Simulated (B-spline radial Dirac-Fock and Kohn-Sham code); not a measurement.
# EELS cross sections of the Pu M5 (3d5/2) edge

System: the Pu atom in the configuration 1s2 2s2 2p6 3s2 3p6 3d10 4s2 4p6 4d10 4f14 5s2 5p6 5d10 5f6 6s2 6p6 7s2. Level of theory: the first Born approximation with generalised oscillator strengths from a Dirac-Hartree-Slater potential (longitudinal and transverse terms; continuum final states only, so no white lines or fine structure); a radial B-spline solver. The edge is taken at 3775.0 eV (tabulated value).

Edge shape dσ/dE in barn per eV:

```csv
E − edge (eV),"60 kV, 5 mrad","80 kV, 100 mrad","120 kV, 20 mrad"
1,0.00297,0.321,0.0696
3,0.00508,0.508,0.119
6,0.00825,0.798,0.194
10,0.0120,1.14,0.283
15,0.0149,1.41,0.352
20,0.0161,1.53,0.380
30,0.0166,1.58,0.392
40,0.0166,1.59,0.395
50,0.0165,1.59,0.393
65,0.0160,1.55,0.382
80,0.0156,1.52,0.372
100,0.0151,1.49,0.361
125,0.0145,1.45,0.348
150,0.0139,1.41,0.336
200,0.0129,1.34,0.315
250,0.0121,1.28,0.296
300,0.0113,1.22,0.279
```

For the first setting the maximum lies 40 eV above the edge, a delayed edge: the centrifugal barrier keeps slow electrons of high angular momentum away from the core. The intensity 300 eV above the edge is 68 % of the maximum.

Values without a named source are computed, but for edge energies of neutral atoms, which are taken from tables.
